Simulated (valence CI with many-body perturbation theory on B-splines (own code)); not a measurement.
Hyperfine factors and g values of Th75+

Calculated by relativistic CI+MBPT: five valence electrons over a frozen Dirac-Fock core [Ne], radial functions for each j: 11 s, 11 p, 10 d, 8 f, 5 g, 2 h, with the one-electron correlation potential Σ1 (screened to all orders), the two-electron term Σ2, the three-electron term Σ3, Breit, model QED; selected single and double excitations, second order for the rest, scaled by the run's own slope (own B-spline code, finite nucleus).

No measured spectrum was set against this ion. As an estimate, large intervals hold to a few tenths of a per cent, small ones and those within an open d or f shell to about a per cent. Among the levels kept, up to 3300 cm⁻¹ of a level comes from second order outside the variational space, and about a tenth of that is noise between levels of different J, which matters for small intervals.

A/g_I is the dipole constant over the nuclear g factor μ/I (μ in nuclear magnetons, uniformly magnetised nucleus), B/Q the quadrupole constant per barn. Both hold the static response of the core; the bare values leave it out. Large factors of s and p1/2 electrons are usually good to 5 to 10 %; those of open d and f shells near neutrality can be off by tens of per cent, and small factors of p3/2, d and f electrons come from cancelling terms and can be off by a factor of two or in sign, in half-filled shells by more. B is blank for J = 1/2, where it vanishes, and for nearly pure S terms. Energies count from the lowest level.

Levels are named by their leading jj configuration (3d3/2^4 stands for four electrons in 3d with j = 3/2), which in mixed levels can hold well under half, so a name can repeat and another be missing. Letters in brackets count levels of one name in rising energy.

```tsv
Level	E (eV)	g	A/g_I (MHz)	A/g_I bare	B/Q (MHz/b)	B/Q bare
(3s^2 3p1/2^2 3p3/2) J=3/2	0.0	1.323	421000	419000	877000	868000
(3s^2 3p1/2^2 3d3/2) J=3/2	296.0	0.774	228000	235000	157000	161000
(3s^2 3p1/2^2 3d5/2) J=5/2	515.0	1.184	88100	93100	145000	148000
(3s^2 3p1/2 3p3/2^2) J=3/2	909.2	1.448	-587000	-573000	36600	36100
(3s^2 3p1/2 3p3/2^2) J=5/2	923.5	1.178	1440000	1420000	-1480	-1450
(3s^2 3p1/2 3p3/2^2) J=1/2	943.6	0.636	5490000	5410000		
(3s 3p1/2^2 3p3/2^2) J=5/2	1151.3	1.439	3270000	3220000	110000	108000
(3s 3p1/2^2 3p3/2^2) J=3/2	1183.8	1.122	-1720000	-1680000	-70800	-69600
(3s 3p1/2^2 3p3/2^2) J=1/2	1190.7	1.893	1.33e+07	1.30e+07		
(3s^2 3p1/2 3p3/2 3d3/2) J=5/2 [a]	1200.7	0.955	1070000	1060000	-67800	-64500
(3s^2 3p1/2 3p3/2 3d3/2) J=1/2 [a]	1205.8	0.295	2030000	2010000		
(3s^2 3p1/2 3p3/2 3d3/2) J=3/2 [a]	1207.5	0.909	1070000	1060000	-483000	-478000
(3s^2 3p1/2 3p3/2 3d3/2) J=7/2	1215.8	1.000	1060000	1050000	1010000	1010000
(3s^2 3p1/2 3p3/2 3d3/2) J=5/2 [b]	1256.3	1.134	6250	13700	926000	919000
(3s^2 3p1/2 3p3/2 3d3/2) J=1/2 [b]	1272.8	1.656	4220000	4140000		
(3s^2 3p1/2 3p3/2 3d3/2) J=3/2 [b]	1276.6	1.196	-623000	-604000	40400	38000
(3s^2 3p1/2 3p3/2 3d5/2) J=7/2 [a]	1401.9	1.295	-371000	-359000	958000	952000
(3s^2 3p1/2 3p3/2 3d5/2) J=9/2	1417.7	1.168	801000	793000	1010000	1010000
(3s^2 3p1/2 3p3/2 3d5/2) J=3/2 [a]	1419.6	1.310	-951000	-928000	-339000	-334000
(3s^2 3p1/2 3p3/2 3d5/2) J=5/2 [a]	1424.0	1.098	1070000	1060000	-631000	-623000
(3s 3p1/2^2 3p3/2 3d3/2) J=5/2 [a]	1442.9	1.232	2650000	2610000	274000	270000
(3s 3p1/2^2 3p3/2 3d3/2) J=3/2 [a]	1445.3	1.211	1060000	1050000	32000	28900
(3s^2 3p1/2 3p3/2 3d5/2) J=5/2 [b]	1445.4	1.284	-382000	-370000	-14700	-12700
(3s 3p1/2^2 3p3/2 3d3/2) J=1/2 [a]	1449.0	2.269	7930000	7790000		
(3s^2 3p1/2 3p3/2 3d5/2) J=7/2 [b]	1449.6	1.126	942000	932000	-63800	-60200
(3s 3p1/2^2 3p3/2 3d3/2) J=7/2	1457.5	1.206	2470000	2430000	998000	992000
(3s^2 3p1/2 3p3/2 3d5/2) J=3/2 [b]	1461.0	0.931	1700000	1680000	83000	83200
(3s^2 3p1/2 3p3/2 3d5/2) J=1/2	1464.9	1.217	-1800000	-1760000		
(3s 3p1/2^2 3p3/2 3d3/2) J=3/2 [b]	1478.8	1.007	1550000	1530000	-429000	-424000
(3s 3p1/2^2 3p3/2 3d3/2) J=5/2 [b]	1487.4	0.832	-278000	-264000	393000	392000
(3s 3p1/2^2 3p3/2 3d3/2) J=1/2 [b]	1496.7	0.543	2830000	2790000		
(3s^2 3p1/2 3d3/2^2) J=5/2	1520.7	0.828	394000	396000	282000	281000
(3s^2 3p1/2 3d3/2^2) J=1/2	1574.1	0.631	5410000	5320000		
(3s^2 3p1/2 3d3/2^2) J=3/2	1580.2	0.800	-829000	-804000	-71000	-69800
(3s 3p1/2^2 3p3/2 3d5/2) J=9/2	1643.2	1.324	1910000	1890000	1010000	1000000
(3s 3p1/2^2 3p3/2 3d5/2) J=5/2 [a]	1666.0	1.354	2900000	2860000	-482000	-476000
(3s 3p1/2^2 3p3/2 3d5/2) J=7/2 [a]	1674.6	1.264	1250000	1240000	433000	431000
(3s 3p1/2^2 3p3/2 3d5/2) J=3/2 [a]	1679.9	1.110	-1800000	-1760000	-486000	-481000
(3s 3p1/2^2 3p3/2 3d5/2) J=7/2 [b]	1693.9	1.169	-318000	-304000	436000	436000
(3s 3p1/2^2 3p3/2 3d5/2) J=1/2	1708.9	0.739	-5160000	-5060000
```

Q: Take the isotope of mass number 229, with I = 5/2, μ = 0.46 μN and Q = 3.11 b. What is the hyperfine structure of (3s^2 3p1/2 3p3/2^2) J=5/2?

A: From the table A = 265000 MHz, B = -4610 MHz. Shifts from the centre of gravity in MHz: F = 0: -2320000, F = 1: -2060000, F = 2: -1520000, F = 3: -727000, F = 4: 333000, F = 5: 1660000.

Run time: the calculation behind this took 2.8 min (wall time) on one thread of Arm Neoverse V1. The host was shared with other jobs, which can slow a run.
